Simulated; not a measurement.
The numbers below are computed, except where a source is named.
The protactinium ion Pa40+, 51 electrons, occupied as [Kr] 4d10 5s2 5p3 (not the ground configuration).

Code: a radial shooting solver on a logarithmic mesh with Libxc functionals. Model: scalar-relativistic Kohn-Sham, SCAN, spin-polarised, spherical densities, finite nucleus; open shells are filled with parallel spins first; meta-GGA in the generalised Kohn-Sham scheme; Fermi nuclear charge, rms radius 5.6995 fm.

Energy parts (eV):
total: -712442.31
kinetic: 838222.68
electron-nucleus: -1711900.56
Hartree: 171836.92
exchange-correlation: -10601.35

Orbitals (lengths in bohr, moments of r in powers of bohr; r(max) is where P^2 peaks):
| orbital | occ. | eigenvalue (eV) | r(max) | <r^2> | <r> |
|---|---|---|---|---|---|
| 1s up | 1 | -114746.3 | 0.008288 | 0.0002702 | 0.01388 |
| 1s down | 1 | -114744.9 | 0.008288 | 0.0002702 | 0.01388 |
| 2s up | 1 | -22830.96 | 0.04910 | 0.004041 | 0.05826 |
| 2s down | 1 | -22829.96 | 0.04910 | 0.004040 | 0.05826 |
| 2p up | 3 | -19333.92 | 0.04185 | 0.003594 | 0.05414 |
| 2p down | 3 | -19332.50 | 0.04185 | 0.003594 | 0.05414 |
| 3s up | 1 | -7062.799 | 0.1385 | 0.02556 | 0.1494 |
| 3s down | 1 | -7061.910 | 0.1386 | 0.02555 | 0.1494 |
| 3p up | 3 | -6081.029 | 0.1409 | 0.02718 | 0.1531 |
| 3p down | 3 | -6079.863 | 0.1409 | 0.02717 | 0.1531 |
| 3d up | 5 | -5221.052 | 0.1153 | 0.02257 | 0.1392 |
| 3d down | 5 | -5219.583 | 0.1153 | 0.02256 | 0.1391 |
| 4s up | 1 | -2920.075 | 0.2999 | 0.1072 | 0.3085 |
| 4s down | 1 | -2918.237 | 0.3002 | 0.1072 | 0.3087 |
| 4p up | 3 | -2572.102 | 0.3161 | 0.1200 | 0.3255 |
| 4p down | 3 | -2570.297 | 0.3164 | 0.1199 | 0.3254 |
| 4d up | 5 | -2233.067 | 0.3132 | 0.1227 | 0.3274 |
| 4d down | 5 | -2230.575 | 0.3135 | 0.1225 | 0.3271 |
| 5s up | 1 | -1535.929 | 0.5617 | 0.3441 | 0.5557 |
| 5s down | 1 | -1522.004 | 0.5596 | 0.3426 | 0.5544 |
| 5p up | 3 | -1391.015 | 0.5960 | 0.3864 | 0.5878 |

The highest occupied level is 5p up at -1391.0 eV. The density falls to 0.001 e/bohr^3 at r = 1.28 bohr. The electron density at the nucleus is 6.31e+06 e/bohr^3 (large components only). The spin density at the nucleus is 0.2 e/bohr^3 (1s -25.4, 2s 8.1, 3s 47.0, 4s 92.7, 5s -122.4).

Empty levels of this run are not shown, since the potential may be unsettled where no density lies.

The run behind this needed 1.1 s of wall time on one thread (processor not recorded).
